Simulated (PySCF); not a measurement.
H6Cl2N2Si2, singlet, geometry from GFN2-xTB. Base run: CASSCF(6,6)/STO-3G in PySCF.

Here is a job for PySCF.
```python
from pyscf import gto, scf, mcscf
import numpy

mol = gto.Mole()
mol.atom = '''
    Si    0.87036920    0.32311627    0.44388153
    Cl    1.42295962   -1.60558964    0.39412132
    Cl    2.01999341    1.41929902   -0.79727691
    N    -0.73754148    0.45517400   -0.12786856
    Si   -2.17261238   -0.37590469    0.41841168
    N    -3.34180322    0.07332780   -0.76076308
    H     1.06530021    0.80265245    1.80434741
    H    -0.93757185    1.27007809   -0.68620312
    H    -1.80788714   -1.78893643    0.52981046
    H    -2.64917041    0.16298653    1.69215786
    H    -3.11492125   -0.04706829   -1.73593937
    H    -4.29913364   -0.19324643   -0.60221167
'''
mol.basis = 'sto-3g'
mol.verbose = 3
mol.build()

mf = scf.RHF(mol)
mf.kernel()
mc = mcscf.CASSCF(mf, 6, 6)
mc.fix_spin_(ss=0.0)
mc.kernel()
occ = numpy.linalg.eigvalsh(mc.fcisolver.make_rdm1(mc.ci, mc.ncas, mc.nelecas))[::-1]
ss = mc.fcisolver.spin_square(mc.ci, mc.ncas, mc.nelecas)[0]
print('natural occupations', occ.round(4), ' <S^2>', round(ss, 4))
```

The base run was repeated with changes; each row names its change, and settings that it needs were set with it.

```csv
change,ΔE vs base (kcal/mol),natural occupations,<S^2> of the state,core-seconds (rough),outcome
base,0.000,1.99 1.98 1.98 0.02 0.02 0.02,0.00,10,converged
"active space = 6 electrons, 5 orbitals",…,…,0.00,10,converged
conv_tol = 1e-5,0.000,1.99 1.98 1.98 0.02 0.02 0.02,0.00,10,converged
orbitals = fixed (CASCI),31.85,2.00 2.00 2.00 0.00 0.00 0.00,0.00,1,converged
orbitals = fixed (CASCI); correction = SC-NEVPT2,…,2.00 2.00 2.00 0.00 0.00 0.00,0.00,1,converged
correction = SC-NEVPT2,-80.5,1.99 1.98 1.98 0.02 0.02 0.02,0.00,10,converged
start = MP2 natural orbitals,7.88,1.99 1.98 1.98 0.02 0.02 0.01,0.00,9,converged
solver = newton,0.000,1.99 1.98 1.98 0.02 0.02 0.02,0.00,10,converged
"active space = 8 electrons, 8 orbitals",-,-,-,-,not converged
fix_spin_ = off,0.000,1.99 1.98 1.98 0.02 0.02 0.02,0.00,10,converged
"active space = 8 electrons, 7 orbitals",-,-,-,-,not converged
```

Q: Fill in the missing entries.

A: 
- active space = 6 electrons, 5 orbitals, ΔE vs base (kcal/mol): 21.71
- active space = 6 electrons, 5 orbitals, natural occupations: 2.00 1.99 1.99 0.02 0.01
- orbitals = fixed (CASCI); correction = SC-NEVPT2, ΔE vs base (kcal/mol): -74.1

Active orbitals are taken around the Fermi level unless the row says otherwise; CASSCF can end in different local minima, and two programs can end on different orbitals. State-averaged rows give the lowest state.
